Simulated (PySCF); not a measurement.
Isomers of C8H14OSi, one GFN2-xTB conformer each. Single-point energies are computed at PBE0/pcSseg-1 (PySCF, gas phase, no added dispersion term), electronic only.

```
                         SMILES  GFN2-xTB relative energy (kJ/mol)
            CC#C[SiH2]OC/C=C/CC                                0.0
        O=C(/C=C/C1CC1)CC[SiH3]                               34.9
           C1=C[Si]2(CC1)CCOCC2                               17.2
     COC1=C[C@H](C2CC2)[SiH2]C1                               25.7
C=CC[C@@H]1C[C@@H](C=O)C[SiH2]1                               31.8
       C=C(/C=C\O/C=C/C)[SiH2]C                              115.9
O=C[C@@H]1C[SiH2][C@H](C2CC2)C1                               14.0
```

Conformers: `[CH3:1][C:2]#[C:3][SiH2:4][O:5][CH2:6]/[CH:7]=[CH:8]/[CH2:9][CH3:10]` with C3–Si4–O5–C6 -57°, Si4–O5–C6–C7 179°, O5–C6–C7–C8 125°, C7–C8–C9–C10 118°; `[O:1]=[C:2](/[CH:3]=[CH:4]/[CH:5]1[CH2:6][CH2:7]1)[CH2:8][CH2:9][SiH3:10]` with O1–C2–C3–C4 -1°, C3–C4–C5–C6 -147°, O1–C2–C8–C9 -17°, C2–C8–C9–Si10 43°; `[CH:1]1=[CH:2][Si:3]2([CH2:4][CH2:5]1)[CH2:6][CH2:7][O:8][CH2:9][CH2:10]2` with C1–C2–Si3–C4 -6°, C2–Si3–C4–C5 10°, Si3–C4–C5–C1 -12°, C2–Si3–C6–C7 168°; `[CH3:1][O:2][C:3]1=[CH:4][C@H:5]([CH:6]2[CH2:7][CH2:8]2)[SiH2:9][CH2:10]1` with C1–O2–C3–C4 0°, C4–C5–C6–C7 86°; `[CH2:1]=[CH:2][CH2:3][C@@H:4]1[CH2:5][C@@H:6]([CH:7]=[O:8])[CH2:9][SiH2:10]1` with C1–C2–C3–C4 120°, C2–C3–C4–C5 -175°, C5–C6–C7–O8 88°, C3–C4–C5–C6 -158°, C4–C5–C6–C7 -65°, C5–C6–C9–Si10 -43°, C6–C9–Si10–C4 20°; `[CH2:1]=[C:2](/[CH:3]=[CH:4]\[O:5]/[CH:6]=[CH:7]/[CH3:8])[SiH2:9][CH3:10]` with C1–C2–C3–C4 -177°, C3–C4–O5–C6 178°, C4–O5–C6–C7 180°, C1–C2–Si9–C10 -3°; `[O:1]=[CH:2][C@@H:3]1[CH2:4][SiH2:5][C@H:6]([CH:7]2[CH2:8][CH2:9]2)[CH2:10]1` with O1–C2–C3–C4 3°, Si5–C6–C7–C8 156°, C2–C3–C4–Si5 -156°, C3–C4–Si5–C6 10°, C4–Si5–C6–C7 140°, C6–C7–C8–C9 -109°.

Question: What does PBE0/pcSseg-1 give for the same structures?

Answer: 
```json
{"SMILES": "C1=C[Si]2(CC1)CCOCC2", "PBE0/pcSseg-1 E (Eh)": "-677.35338", "PBE0/pcSseg-1 (kJ/mol)": "0.0", "GFN2-xTB (kJ/mol)": "17.2", "point group": "C1"}
{"SMILES": "O=C[C@@H]1C[SiH2][C@H](C2CC2)C1", "PBE0/pcSseg-1 E (Eh)": "-677.32223", "PBE0/pcSseg-1 (kJ/mol)": "81.8", "GFN2-xTB (kJ/mol)": "14.0", "point group": "C1"}
{"SMILES": "C=CC[C@@H]1C[C@@H](C=O)C[SiH2]1", "PBE0/pcSseg-1 E (Eh)": "-677.32109", "PBE0/pcSseg-1 (kJ/mol)": "84.8", "GFN2-xTB (kJ/mol)": "31.8", "point group": "C1"}
{"SMILES": "CC#C[SiH2]OC/C=C/CC", "PBE0/pcSseg-1 E (Eh)": "-677.30517", "PBE0/pcSseg-1 (kJ/mol)": "126.6", "GFN2-xTB (kJ/mol)": "0.0", "point group": "C1"}
{"SMILES": "O=C(/C=C/C1CC1)CC[SiH3]", "PBE0/pcSseg-1 E (Eh)": "-677.30398", "PBE0/pcSseg-1 (kJ/mol)": "129.7", "GFN2-xTB (kJ/mol)": "34.9", "point group": "C1"}
{"SMILES": "COC1=C[C@H](C2CC2)[SiH2]C1", "PBE0/pcSseg-1 E (Eh)": "-677.30220", "PBE0/pcSseg-1 (kJ/mol)": "134.4", "GFN2-xTB (kJ/mol)": "25.7", "point group": "C1"}
{"SMILES": "C=C(/C=C\\O/C=C/C)[SiH2]C", "PBE0/pcSseg-1 E (Eh)": "-677.28554", "PBE0/pcSseg-1 (kJ/mol)": "178.1", "GFN2-xTB (kJ/mol)": "115.9", "point group": "near Cs"}
```

GFN2-xTB puts CC#C[SiH2]OC/C=C/CC lowest instead; measured from each level's own lowest isomer, the values differ by up to 126.6 kJ/mol (CC#C[SiH2]OC/C=C/CC: 0.0 against 126.6). Neighbours about 10 kJ/mol apart or less (O=C[C@@H]1C[SiH2][C@H](C2CC2)C1 and C=CC[C@@H]1C[C@@H](C=O)C[SiH2]1; CC#C[SiH2]OC/C=C/CC and O=C(/C=C/C1CC1)CC[SiH3]; O=C(/C=C/C1CC1)CC[SiH3] and COC1=C[C@H](C2CC2)[SiH2]C1) can change places with a better method, another conformer or zero-point energy.

Question: Which frontier levels, dipoles and rotational constants go with these structures?

Answer: 
```tsv
SMILES	HOMO (eV, PBE0/pcSseg-1)	LUMO (eV)	dipole (D)	A, B, C (MHz)
C1=C[Si]2(CC1)CCOCC2	-7.18	0.09	1.63	2407, 739.0, 709.9
O=C[C@@H]1C[SiH2][C@H](C2CC2)C1	-7.31	-0.58	2.71	2236, 636.0, 524.4
C=CC[C@@H]1C[C@@H](C=O)C[SiH2]1	-7.42	-0.87	2.72	2084, 688.5, 668.0
CC#C[SiH2]OC/C=C/CC	-7.22	-0.12	2.05	2896, 319.8, 295.0
O=C(/C=C/C1CC1)CC[SiH3]	-7.31	-1.70	5.12	3519, 400.7, 375.6
COC1=C[C@H](C2CC2)[SiH2]C1	-6.30	0.88	1.02	1761, 741.8, 546.9
C=C(/C=C\O/C=C/C)[SiH2]C	-5.93	-0.66	2.03	1917, 571.1, 444.9
```

Timing: 7 timed runs behind this (PBE0/pcSseg-1 NMR shielding; inputs of 24 atoms) took 65 s to 3.2 min of wall time each (median 1.9 min), on one thread of various Arm Neoverse and Intel Xeon processors. The hosts were shared with other jobs, which can slow a run.
